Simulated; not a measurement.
Reactions of `[AlH2][SiH2]C[SiH3]`.

Computed with an electronic-structure code on PBE0-D4/def2-TZVP structures; ΔE is electronic, products minus reactants. CCSD(T)/CBS adds triple-zeta CCSD(T) − MP2 to the extrapolated MP2 energy (def2 sets, frozen cores). This one scheme is used for every species. Functionals use def2-TZVPP. For Se outer-core shells are correlated without core-valence functions, which leaves a few kJ/mol of doubt a bond. Scalar relativity is left out up to krypton. Each species was taken in one conformer, which may not be the lowest. Close contacts that the SMILES don't draw, and that count in the energies: H···Al 1.82 Å in `[AlH2][SiH2][O][AlH][SiH3]`.

| reaction | CCSD(T)/CBS(def2) (kcal/mol) |
| --- | --- |
| `[AlH2][SiH2]C[SiH3]` + CH₃NH₂ → `NC[SiH2][AlH2]` + `C[SiH3]` | 6.5 |
| `[AlH2][SiH2]C[SiH3]` + `BC[SiH3]` → `[AlH2][SiH2]BC[SiH3]` + `C[SiH3]` | 2.3 |
| `[AlH2][SiH2]C[SiH3]` + PH₃ → `[AlH2][SiH2]P` + `C[SiH3]` | ? |
| `[AlH2][SiH2]C[SiH3]` + H₂Se → `[SiH3]C[SiH2][SeH]` + `[AlH3]` | -13.3 |
| `[AlH2][SiH2]C[SiH3]` + `BOB` → `BOB[SiH2][AlH2]` + `C[SiH3]` | 4.5 |
| `[AlH2][SiH2]C[SiH3]` + `OB[SiH3]` → `[SiH3]BOC[SiH3]` + `[AlH2][SiH3]` | 28.7 |
| `[AlH2][SiH2]C[SiH3]` + `OCS` → `OCSC[SiH3]` + `[AlH2][SiH3]` | ? |
| `[AlH2][SiH2]C[SiH3]` + `[OH][AlH][SiH3]` → `[AlH2][SiH2][O][AlH][SiH3]` + `C[SiH3]` | ? |
| `[AlH2][SiH2]C[SiH3]` + NH₃ → `N[SiH2][AlH2]` + `C[SiH3]` | -5.3 |

Fill in the missing values. (Best estimate.)

Computed: `[AlH2][SiH2]C[SiH3]` + PH₃ → `[AlH2][SiH2]P` + `C[SiH3]`: -3.2 kcal/mol; `[AlH2][SiH2]C[SiH3]` + `OCS` → `OCSC[SiH3]` + `[AlH2][SiH3]`: +10.3 kcal/mol; `[AlH2][SiH2]C[SiH3]` + `[OH][AlH][SiH3]` → `[AlH2][SiH2][O][AlH][SiH3]` + `C[SiH3]`: -32.9 kcal/mol.

Largest T1 diagnostic: 0.017, for `BOB[SiH2][AlH2]`.

Wall times of runs on species here (3 to 15 atoms): PBE0-D4/def2-TZVPP single point (22 runs), 0.35 to 7 s each; PBE0-D4/def2-TZVP relaxation (22 runs), 1.1 s to 2.9 min each; CCSD(T)/def2-TZVPP single point (22 runs), 0.85 s to 18 min each; PBE0-D4/def2-TZVP vibrational analysis (18 runs), 4.5 s to 5 min each. They ran on 2 to 4 threads of various AMD EPYC, Arm Neoverse and Intel Xeon processors (where recorded). Some hosts were shared with other jobs. The program was a development build.
